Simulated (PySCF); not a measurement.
Several compounds and their computed core spectra got separated.

Method used: delta-SCF UKS SCAN, pcX-2 on the ionised atom, pcseg-1 elsewhere, spin-free X2C (PySCF). Geometries: PBE0-D3(BJ)/def2-SVP; isolated species, one conformer each.

Line lists (1s up to Mg, 2p3/2 beyond, nothing for V; areas count atoms within a level, one atom standing for each set equivalent by bonding):
1. C 1s: 290.49 (area 1), 291.62 (area 1) eV; Si 2p3/2: 106.98 eV; Cl 2p3/2: 205.73 eV
2. F 1s: 692.58 (area 2), 693.51 (area 3) eV
3. C 1s: 289.62 (area 1), 289.79 (area 2), 290.02 (area 2), 291.25 (area 1) eV; N 1s: 404.69 eV; Si 2p3/2: 106.36 (area 1), 106.81 (area 1) eV

Structures:
A. `Cl[C@@H]1C[SiH2]1`
B. `[F][V]([F])([F])([F])[F]`
C. `[SiH3][SiH2]Nc1ccccc1`

**Question.** Match each list to its structure.

**Answer.** 
- 1 = A: no other candidate has this set of levels. C 1s: 290.49 sp3 carbon bound to silicon, 291.62 sp3 C–Cl carbon; Si 2p3/2: 106.98 SiH2 silicon; Cl 2p3/2: 205.73 alkyl chlorine.
- 2 = B: no other candidate has this set of levels. F 1s: 692.58 fluorine bonded to V (×2), 693.51 fluorine bonded to V (×3).
- 3 = C: no other candidate has this set of levels. C 1s: 289.62 aromatic CH carbon, 289.79 aromatic CH carbon (×2), 290.02 aromatic CH carbon (×2), 291.25 aromatic carbon bearing nitrogen; N 1s: 404.69 silicon-bound nitrogen; Si 2p3/2: 106.36 SiH3 silicon, 106.81 SiH2 silicon.

The 2p values add to the ΔSCF energy of one spin-free hole a correction within the shell (spin–orbit coupling, ligand field). 1 of these hole states is spin-contaminated (⟨S²⟩ 0.89, against 0.75; counted from 0.85) and less certain.

Timing: 3 timed runs behind this (inputs of 6 to 20 atoms) took 20 s to 5.1 min of wall time each, on one thread (processor not recorded).
